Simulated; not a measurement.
Consider the formal exchange of groups at the Si–O bond: `C[Si](C)(C)[O][Cu]` + `CC(C)(C)Cl` → `C[Si](C)(C)Cl` + `CC(C)(C)[O][Cu]`.

Gas-phase electronic energies from the program, PBE0-D4/def2-TZVP geometries. CCSD(T)/CBS is the MP2 limit (def2-TZVPP, def2-QZVPP) plus CCSD(T) − MP2 in def2-TZVPP, frozen cores. DFT in def2-TZVPP. HSE06 is defined as in plane-wave codes. Scalar relativity is left out up to krypton. Each species was taken in one conformer, which may not be the lowest.

| level | ΔE (kJ/mol) | difference from CCSD(T)/CBS |
| --- | --- | --- |
| LDA (SPW92) | 7.8 | -25.2 |
| PBE-D4 | 11.5 | -21.5 |
| PBE0 | 20.2 | -12.8 |
| r2SCANh | 20.6 | -12.4 |
| HSE06 | 20.0 | -13.0 |
| BHLYP | 32.4 | -0.6 |
| RPA@PBE/def2-TZVPP | 30.8 | -2.2 |
| CCSD(T)/def2-TZVPP | 33.3 | 0.3 |
| HF/CBS(def2) | 40.9 | 7.9 |
| CCSD/CBS(def2) | 34.6 | 1.6 |
| CCSD(T)/CBS | 33.0 | 0 |

Largest T1 diagnostic among the species: 0.029, so the coupled-cluster value is less sure than usual.

From r2SCAN to r2SCAN0 (25 % exact exchange), in def2-TZVPP and without D4, ΔE moves by +6.6 kJ/mol. Leaving LDA and LC-ωPBE aside and taking each functional with its dispersion term where it has one, the values, not all of them listed here, spread over 20.8 kJ/mol, from revPBE-D4 to BHLYP-D4. LDA lies −4.2 kJ/mol from PBE without D4. At CCSD(T), def2-SVP lies −13.2 kJ/mol from the extrapolated value and def2-TZVPP +0.3 kJ/mol.

Wall-clock times of runs on species here (14 to 15 atoms): revPBE-D4/def2-TZVPP single point (4 runs), 1.7 to 19 s each on 2 to 4 threads, plus one NVIDIA H100 GPU for 2 of the runs; CCSD(T)/def2-TZVPP single point (2 runs), 2.6 to 16 min each on 4 threads. They ran on various AMD EPYC, Arm Neoverse and Intel Xeon processors. The hosts and some GPUs were shared, so the times are rough. The program was a development build.
